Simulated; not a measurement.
Reaction (atomization): `S[Si@H]1O[C@@H]1Cl` → C• + Cl• + 3 H• + O• + S• + Si•

Computed with an electronic-structure code on PBE0-D4/def2-TZVP structures; ΔE is electronic, products minus reactants. CCSD(T)/CBS adds triple-zeta CCSD(T) − MP2 to the extrapolated MP2 energy (def2 sets, frozen cores). This one scheme is used for every species, atoms too. For atomizations the MP2-based limit and the directly extrapolated one differ by several kJ/mol either way, and by 10 to 25 for some Ge, Se and Sn compounds, so smaller differences from it don't rank the levels. Open shells (•) are unrestricted, without spin–orbit coupling. Spin–orbit coupling would lower the free atoms: a little for C, Cl, O, S, Si. Each species was taken in one conformer, which may not be the lowest.

```csv
species,HF/def2-QZVPP energy (Eh)
`S[Si@H]1O[C@@H]1Cl`,-1260.57087
C•,-37.69363
Cl•,-459.48954
H•,-0.49998
O•,-74.81863
S•,-397.51300
Si•,-288.85873
```

Problem. Work out ΔE.

Solution. ΔE = 3 × (-0.49998) + (-37.69363) + (-459.48954) + (-74.81863) + (-397.51300) + (-288.85873) − (-1260.57087) = 0.69740 Eh = +437.6 kcal/mol. CCSD(T)/CBS gives +652.8 kcal/mol.

Largest T1 diagnostic among the species: 0.014.

From r2SCAN to r2SCAN0 (25 % exact exchange), in def2-TZVPP and without D4, ΔE moves by −17.4 kcal/mol: exact exchange takes away binding that semilocal exchange gives to molecules. At CCSD(T), def2-SVP lies −60.6 kcal/mol from the extrapolated value and def2-TZVPP −23.8 kcal/mol: correlation converges slowly with the basis, and small sets miss more of it in the bonded molecule than in its fragments. Leaving LDA and LC-ωPBE aside and taking each functional with its dispersion term where it has one, the values, not all of them listed here, spread over 53.8 kcal/mol, from BHLYP-D4 to PBE-D4. LDA lies +102.1 kcal/mol from PBE without D4, its usual overbinding.

Wall times of runs on species here (8 atoms): PBE-D4/def2-TZVPP single point, 2.2 s; CCSD(T)/def2-SVP single point, 2.7 s; BHLYP-D4/def2-TZVPP single point, 2.8 s; MP2/def2-QZVPP single point, 15 s; PBE0-D4/def2-TZVP relaxation, 42 s; PBE0-D4/def2-TZVP vibrational analysis, 1.8 min. They ran on 4 threads of Arm Neoverse V2. The hosts were shared with other jobs. The program was a development build.
